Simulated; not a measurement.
C₅H₈CuNS⁺, that is Cu(THT)(CN) with one electron fewer. Total charge 1; doublet. Geometry PBE-D4/def2-SVP; atoms count from 1.

```xyz
16

Cu    0.3505    0.9622   -2.4386
S    -0.9452    0.0007   -0.8916
C    -0.9188    0.9763    0.6932
C    -0.5585   -0.0430    1.7764
C     0.4619   -1.0150    1.1708
C    -0.1108   -1.4908   -0.1654
H    -1.9132    1.4518    0.8053
H    -0.1536    1.7715    0.5691
H    -0.1562    0.4852    2.6647
H    -1.4707   -0.5847    2.1039
H     1.4381   -0.5103    1.0109
H     0.6458   -1.8888    1.8287
H     0.6272   -1.8742   -0.8979
H    -0.9157   -2.2471   -0.0503
C     1.3894    1.7539   -3.7566
N     2.2299    2.2524   -4.4226
```

(1) Estimate the Mulliken populations from the PBE0/def2-TZVP orbitals of the program.

(2) Where does the spin sit?

(3) And the Mayer bond orders between heavy atoms (over 0.3)?

Results:

(1) 
```tsv
atom	charge (e)	spin (α − β)	d electrons
Cu1	0.33	0.74	9.51
S2	0.22	0.11	–
C3	-0.22	0.00	–
C4	-0.24	0.00	–
C5	-0.24	0.00	–
C6	-0.22	-0.01	–
H7	0.21	0.00	–
H8	0.18	0.01	–
H9	0.18	0.00	–
H10	0.17	0.00	–
H11	0.15	0.00	–
H12	0.18	0.00	–
H13	0.20	0.00	–
H14	0.20	0.01	–
C15	-0.13	0.03	–
N16	0.02	0.11	–
```
Mulliken values depend strongly on the basis.

(2) Summed by element: Cu 0.74, S 0.11, C 0.02, H 0.02, N 0.11, of 1 unpaired in all. Largest on single atoms: Cu1 0.74, N16 0.11, S2 0.11.

(3) Cu1–S2 0.90 (2.24 Å); Cu1–C15 0.82 (1.86 Å); S2–C3 0.88 (1.86 Å); S2–C6 0.88 (1.86 Å); C3–C4 1.00 (1.53 Å); C4–C5 0.98 (1.53 Å); C5–C6 0.98 (1.53 Å); C15–N16 2.81 (1.18 Å).
